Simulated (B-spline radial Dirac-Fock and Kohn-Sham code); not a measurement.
Ionisation cross sections of Co⁺ by electron impact

System: cobalt as Co⁺ in the configuration [Ar] 3d8.

Input of the calculation (task.json; shells as n, l, electrons):

```json
{"items": [{
  "Z": 27,
  "q": 1,
  "cfg": [[1, 0, 2], [2, 0, 2], [2, 1, 6], [3, 0, 2], [3, 1, 6], [3, 2, 8]],
  "A": 59,
  "rrms": 3.7875,
  "do": "impact",
  "T": [10.0, 15.0, 20.0, 30.0, 40.0, 50.0, 70.0, 100.0, 150.0, 200.0, 300.0, 500.0, 1000.0, 2000.0, 3000.0, 5000.0, 10000.0, 15000.0, 20000.0, 30000.0, 50000.0, 100000.0, 200000.0, 300000.0, 1000000.0],
  "ie": 17.0844
}]}
```

Launch: `python xray2_run.py task.json out`

The computed values come from a radial finite-basis atomic code: the relativistic binary-encounter-Bethe (RBEB) model with Dirac-Fock orbital kinetic energies; direct ionisation only. For shells bound by less than 100 eV the term U + B of the denominator is divided by n when n is 3 or more, and by 2 for n = 1, 2 in singly charged ions. Excitation-autoionisation and multiple ionisation are left out; it is a semi-empirical estimate, least reliable for totals near the maximum.

Orbital inputs (open shells are filled statistically over j, and the NIST value is set on the highest orbital of the configuration average):

```
subshell    N  B (eV)                                  source of B  U (eV)
      1s    2  7783.0                                Dirac-Fock −ε  9852.9
      2s    2   967.5                                Dirac-Fock −ε  1854.3
   2p1/2    2   835.2                                Dirac-Fock −ε  1813.3
   2p3/2    4   820.1                                Dirac-Fock −ε  1757.9
      3s    2   128.2                                Dirac-Fock −ε   385.1
   3p1/2    2   86.60                                Dirac-Fock −ε   338.8
   3p3/2    4   84.64                                Dirac-Fock −ε   329.3
   3d3/2  3.2   17.30  NIST ionisation energy + computed splitting   204.8
   3d5/2  4.8   17.08                       NIST ionisation energy   202.3
```

Inner-shell cross sections in barn (the model is not trusted for the total of d- and f-block atoms):

```tsv
T (eV)	K	L1	L2	L3
1000	–	609	4700	10900
2000	–	15600	23000	48700
3000	–	21000	28600	59800
5000	–	23000	29600	61500
10000	95.7	19700	24500	50500
15000	252	16500	20200	41600
20000	331	14200	17300	35500
30000	389	11200	13500	27800
50000	392	8170	9780	20000
100000	334	5340	6350	13000
200000	271	3710	4390	8980
300000	245	3150	3730	7620
1e+06	225	2560	3020	6170
```
